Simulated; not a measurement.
Born–Oppenheimer molecular dynamics of ClF$_{2}$HSi (5 atoms, charge 0, multiplicity 1). It starts from a relaxed structure.

Level of theory: RKS B3LYP-D4/STO-3G.

```
ensemble                      : NVE (velocity Verlet)
time step                     : 0.5 fs
steps asked                   : 150
starting velocities drawn for : 400 K
seed                          : 263494
```

Frames 2.5 fs apart, positions in Å, forces in eV/Å.

Velocities at 45.0 fs (Å/ps):

```
Si 2.28 0.82 4.68
H 11.32 8.78 7.19
Cl -1.74 -0.07 -0.46
F -0.01 -2.13 -2.66
F -0.70 0.59 -3.78
```

```xyz
5
Properties=species:S:1:pos:R:3:forces:R:3 time_fs=45.0 energy_less_start_eV=0.069 T=222
Si 0.014 -0.002 -0.006 -0.78 -0.24 0.35
H 0.149 0.121 1.438 -0.23 -0.35 -0.02
Cl 1.992 0.008 -0.678 0.54 -0.10 -0.43
F -0.758 1.324 -0.543 -0.06 -0.12 -0.25
F -0.791 -1.341 -0.551 0.53 0.82 0.36
5
Properties=species:S:1:pos:R:3:forces:R:3 time_fs=47.5 energy_less_start_eV=0.082 T=188
Si 0.019 0.000 0.006 -0.99 -0.34 0.22
H 0.170 0.133 1.453 -0.29 -0.37 -0.15
Cl 1.988 0.007 -0.679 0.63 -0.10 -0.45
F -0.758 1.319 -0.550 -0.01 -0.17 -0.15
F -0.791 -1.339 -0.560 0.65 0.98 0.53
5
Properties=species:S:1:pos:R:3:forces:R:3 time_fs=50.0 energy_less_start_eV=0.079 T=196
Si 0.022 0.001 0.018 -1.11 -0.40 -0.13
H 0.174 0.122 1.461 -0.29 -0.32 -0.03
Cl 1.986 0.007 -0.682 0.65 -0.09 -0.42
F -0.758 1.313 -0.557 0.04 -0.20 -0.04
F -0.790 -1.333 -0.567 0.70 1.02 0.62
5
Properties=species:S:1:pos:R:3:forces:R:3 time_fs=52.5 energy_less_start_eV=0.062 T=240
Si 0.022 0.001 0.031 -1.11 -0.43 -0.54
H 0.160 0.092 1.468 -0.23 -0.23 0.17
Cl 1.984 0.006 -0.685 0.60 -0.08 -0.34
F -0.758 1.306 -0.565 0.09 -0.20 0.08
F -0.787 -1.323 -0.573 0.66 0.93 0.63
5
Properties=species:S:1:pos:R:3:forces:R:3 time_fs=55.0 energy_less_start_eV=0.039 T=300
Si 0.020 0.000 0.042 -0.97 -0.37 -0.65
H 0.133 0.049 1.483 -0.17 -0.12 0.14
Cl 1.983 0.005 -0.688 0.50 -0.05 -0.22
F -0.758 1.298 -0.572 0.11 -0.16 0.18
F -0.781 -1.311 -0.576 0.53 0.70 0.55
5
Properties=species:S:1:pos:R:3:forces:R:3 time_fs=57.5 energy_less_start_eV=0.022 T=344
Si 0.016 -0.002 0.051 -0.68 -0.24 -0.45
H 0.096 -0.002 1.506 -0.10 0.00 -0.11
Cl 1.983 0.005 -0.692 0.35 -0.02 -0.09
F -0.757 1.291 -0.579 0.11 -0.07 0.26
F -0.774 -1.297 -0.577 0.32 0.33 0.38
5
Properties=species:S:1:pos:R:3:forces:R:3 time_fs=60.0 energy_less_start_eV=0.024 T=339
Si 0.010 -0.004 0.060 -0.32 -0.04 -0.24
H 0.052 -0.052 1.522 -0.01 0.13 -0.27
Cl 1.984 0.004 -0.696 0.19 0.00 0.06
F -0.756 1.283 -0.585 0.10 0.05 0.31
F -0.766 -1.282 -0.578 0.04 -0.14 0.14
5
Properties=species:S:1:pos:R:3:forces:R:3 time_fs=62.5 energy_less_start_eV=0.045 T=285
Si 0.004 -0.006 0.069 0.07 0.22 -0.26
H 0.008 -0.095 1.524 0.09 0.23 -0.14
Cl 1.985 0.003 -0.700 0.03 0.02 0.20
F -0.755 1.275 -0.590 0.06 0.19 0.34
F -0.758 -1.267 -0.578 -0.25 -0.65 -0.14
5
Properties=species:S:1:pos:R:3:forces:R:3 time_fs=65.0 energy_less_start_eV=0.081 T=192
Si -0.002 -0.007 0.076 0.46 0.48 -0.41
H -0.030 -0.125 1.519 0.17 0.29 0.14
Cl 1.986 0.002 -0.704 -0.12 0.03 0.32
F -0.754 1.267 -0.593 0.01 0.33 0.35
F -0.750 -1.254 -0.578 -0.52 -1.13 -0.39
5
Properties=species:S:1:pos:R:3:forces:R:3 time_fs=67.5 energy_less_start_eV=0.115 T=103
Si -0.007 -0.008 0.083 0.76 0.65 -0.42
H -0.059 -0.137 1.521 0.21 0.32 0.23
Cl 1.987 0.001 -0.707 -0.23 0.04 0.41
F -0.752 1.261 -0.596 -0.04 0.47 0.33
F -0.745 -1.245 -0.579 -0.70 -1.47 -0.56
5
Properties=species:S:1:pos:R:3:forces:R:3 time_fs=70.0 energy_less_start_eV=0.132 T=61
Si -0.011 -0.007 0.089 0.93 0.64 -0.22
H -0.075 -0.131 1.536 0.24 0.31 0.03
Cl 1.988 0.001 -0.710 -0.31 0.04 0.48
F -0.751 1.256 -0.598 -0.10 0.59 0.29
F -0.741 -1.240 -0.583 -0.75 -1.58 -0.57
5
Properties=species:S:1:pos:R:3:forces:R:3 time_fs=72.5 energy_less_start_eV=0.128 T=69
Si -0.012 -0.005 0.094 0.93 0.47 -0.15
H -0.077 -0.106 1.552 0.23 0.26 -0.20
Cl 1.988 0.000 -0.711 -0.36 0.03 0.52
F -0.750 1.254 -0.599 -0.15 0.67 0.25
F -0.740 -1.241 -0.588 -0.66 -1.43 -0.43
```

Of the whole run (75 fs, mean temperature of the second half 219 K): The conserved energy stayed within 0.029 meV per atom of its start (net change 0.015 meV per atom), so the integration is sound. Over the second half the temperature averaged 0.55 of the 400 K drawn at the start: a run that starts near a minimum puts about half its kinetic energy into the potential. A run of 0.075 ps of so small a system gives no equilibrium averages. Limits of this set-up: minimal basis.

Run time: 2.3 min on 1 thread of AMD EPYC 7B13 (Zen 3), with other jobs on the host, peak memory 0.11 GiB.
